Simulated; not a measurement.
Results of a calculation; reference values are marked as such.
Species: Ac I. Configuration: [Rn] 6d1 7s2.

Code: a radial shooting solver on a logarithmic mesh with Libxc functionals. Model: scalar-relativistic Kohn-Sham, PBE, spin-polarised, spherical densities, point nucleus; open shells are filled with parallel spins first (spin-orbit coupling, left out, can overturn this in heavy ions).

Energy parts (hartree):
| part | energy |
|---|---|
| total | -25703.8815 |
| kinetic | 29867.7140 |
| electron-nucleus | -64762.4578 |
| Hartree | 9635.6579 |
| exchange-correlation | -444.7957 |

Orbitals (lengths in bohr, moments of r in powers of bohr; r(max) is where P^2 peaks; r(90%) holds 90 % of the orbital's charge):
orbital  occ.  eigenvalue (hartree)  r(90%)    r(max)
1s down     1             -3936.759  0.0264  0.008602
1s up       1             -3936.759  0.0264  0.008602
2s up       1             -726.7456  0.0938   0.05075
2s down     1             -726.7452  0.0938   0.05075
2p up       3             -609.9617  0.0909   0.04303
2p down     3             -609.9614  0.0909   0.04303
3s up       1             -181.2257   0.228    0.1434
3s down     1             -181.2256   0.228    0.1434
3p up       3             -148.5371   0.238    0.1455
3p down     3             -148.5370   0.238    0.1455
3d up       5             -118.8098   0.223    0.1188
3d down     5             -118.8095   0.223    0.1188
4s up       1             -45.03007   0.483    0.3202
4s down     1             -45.02977   0.483    0.3202
4p up       3             -34.34395   0.524    0.3409
4p down     3             -34.34368   0.524    0.3409
4d up       5             -23.12314   0.559    0.3446
4d down     5             -23.12281   0.559    0.3446
4f up       7             -11.05157   0.590    0.3020
4f down     7             -11.05120   0.590    0.3020
5s up       1              -9.65638    1.01    0.6738
5s down     1              -9.65523    1.01    0.6738
5p up       3              -6.43522    1.15    0.7486
5p down     3              -6.43416    1.15    0.7486
5d up       5              -2.94380    1.40    0.8568
5d down     5              -2.94289    1.40    0.8568
6s up       1              -1.49293    2.28     1.463
6s down     1              -1.48751    2.27     1.461
6p up       3              -0.74356    2.86     1.752
6p down     3              -0.73267    2.85     1.747
7s up       1              -0.15112    6.26     3.742
7s down     1              -0.13683    6.40     3.772
6d up       1              -0.08969    5.54     2.654
6d down     0              -0.07369    5.72     2.650

The highest occupied level is 6d up at -2.441 eV. The density falls to 0.001 e/bohr^3 at r = 5.54 bohr.

The run behind this took 0.35 s of wall time on one thread (processor not recorded).
